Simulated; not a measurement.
Consider the ligand exchange at a Ga–Se bond: `[GaH2][SeH]` + `NB1CS1` → `[GaH2][NH]B1CS1` + H₂Se.

Program: an electronic-structure code. Geometries: PBE0-D4/def2-TZVP. ΔE: electronic, gas phase. CCSD(T)/CBS is the MP2 limit (def2-TZVPP, def2-QZVPP) plus CCSD(T) − MP2 in def2-TZVPP, frozen cores. Functionals use def2-TZVPP. HSE06 is defined as in plane-wave codes. For Ga, Se outer-core shells are correlated without core-valence functions, which leaves a few kJ/mol of doubt a bond. Scalar relativity is left out up to krypton. Each species was taken in one conformer, which may not be the lowest.

| level | ΔE (kcal/mol) | difference from CCSD(T)/CBS |
| --- | --- | --- |
| PBE-D4 | 16.5 | 2.1 |
| revPBE-D4 | 15.5 | 1.1 |
| r2SCAN-D4 | 16.2 | 1.8 |
| PBE0-D4 | 16.9 | 2.5 |
| r2SCANh-D4 | 16.4 | 2.0 |
| HSE06-D4 | 16.9 | 2.5 |
| B2PLYP | 15.2 | 0.8 |
| PBE-QIDH | 16.1 | 1.7 |
| revPBE | 17.4 | 3.0 |
| r2SCAN | 16.5 | 2.1 |
| r2SCAN0 | 17.0 | 2.6 |
| HSE06 | 17.6 | 3.2 |
| BHLYP | 16.5 | 2.1 |
| CCSD(T)/def2-SVP | 12.8 | -1.6 |
| MP2/def2-TZVPP | 13.7 | -0.7 |
| CCSD/def2-TZVPP | 13.9 | -0.5 |
| CCSD(T)/CBS | 14.4 | 0 |

What do rigid-rotor, harmonic-oscillator terms from PBE0-D4/def2-TZVP frequencies (298.15 K, 1 bar) make of the CCSD(T)/CBS value? (An estimate is asked.)

Computed: ΔZPE = -2.9 kcal/mol, ΔH = +12.1 kcal/mol, ΔS = -8 J/(mol·K), ΔG = +12.7 kcal/mol.

Largest T1 diagnostic among the species: 0.014.

The D4 term adds −1.2 kcal/mol with B3LYP and −0.7 kcal/mol with PBE0; it sums over pairs of atoms, weighted by their polarisabilities, and B3LYP, whose exchange is more repulsive, gets the larger term. At CCSD(T), def2-SVP lies −1.6 kcal/mol from the extrapolated value and def2-TZVPP −0.8 kcal/mol.

B3LYP here is the variant with VWN-RPA as its local correlation; programs differ in this.

CCSD(T)/CBS has its own doubt, a few kJ/mol and more with outer-core shells, so smaller differences from it don't rank the levels.

Wall times of runs on species here (3 to 10 atoms): revPBE-D4/def2-TZVPP single point (4 runs), 0.45 to 3.3 s each on 2 threads; PBE0-D4/def2-TZVPP single point (4 runs), 0.56 to 5.5 s each on 2 threads; CCSD(T)/def2-QZVPP single point, 7.5 s on 2 threads; PBE0-D4/def2-TZVP vibrational analysis (4 runs), 4.5 s to 2.6 min each on 2 threads, plus one NVIDIA H100 GPU for one of the runs. They ran on AMD EPYC 7R13 or Arm Neoverse V1 (where recorded). Some hosts and some GPUs were shared with other jobs. The program was a development build.
